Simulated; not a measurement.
Consider the formal exchange of groups at the Se–C bond: `CC(=N)C[SeH]` + `C=CCl` → `C=C(Cl)[SeH]` + `CC(C)=N`.

Computed with an electronic-structure code on PBE0-D4/def2-TZVP structures; ΔE is electronic, products minus reactants. CCSD(T)/CBS adds triple-zeta CCSD(T) − MP2 to the extrapolated MP2 energy (def2 sets, frozen cores). This one scheme is used for every species. Functionals use def2-TZVPP. HSE06 is defined as in plane-wave codes. For Se outer-core shells are correlated without core-valence functions, which leaves a few kJ/mol of doubt a bond. Scalar relativity is left out up to krypton. Each species was taken in one conformer, which may not be the lowest.

| level | ΔE (kJ/mol) | difference from CCSD(T)/CBS |
| --- | --- | --- |
| LDA (SPW92) | -7.9 | -7.3 |
| revPBE-D4 | -4.4 | -3.8 |
| BLYP-D4 | -2.9 | -2.3 |
| r2SCAN0-D4 | -2.6 | -2.0 |
| HSE06-D4 | -2.6 | -2.0 |
| ωB97M-V | -0.7 | -0.1 |
| PBE | -5.6 | -5.0 |
| r2SCANh | -4.6 | -4.0 |
| BHLYP | 0.5 | 1.1 |
| CCSD/def2-SVP | -1.1 | -0.5 |
| CCSD(T)/CBS | -0.6 | 0 |

Largest T1 diagnostic among the species: 0.011.

Leaving LDA and LC-ωPBE aside and taking each functional with its dispersion term where it has one, the values, not all of them listed here, spread over 6.3 kJ/mol, from B97M-V to BHLYP-D4. In def2-TZVPP, CCSD(T) changes the Hartree–Fock value by −4.6 kJ/mol (the triples alone add −1.2 kJ/mol) and MP2 changes it by −8.4 kJ/mol.

CCSD(T)/CBS has its own doubt, a few kJ/mol and more with outer-core shells, so smaller differences from it don't rank the levels.

Wall times of runs on species here (6 to 12 atoms): BLYP-D4/def2-TZVPP single point (4 runs), 0.45 to 5.5 s each; BHLYP-D4/def2-TZVPP single point (4 runs), 0.6 to 7 s each; B97M-V/def2-TZVPP single point (4 runs), 1.4 to 18 s each; PBE0-D4/def2-TZVP vibrational analysis (4 runs), 15 s to 4.8 min each. They ran on 2 to 4 threads of various Arm Neoverse and Intel Xeon processors (where recorded). Some hosts were shared, and the program was a development build.
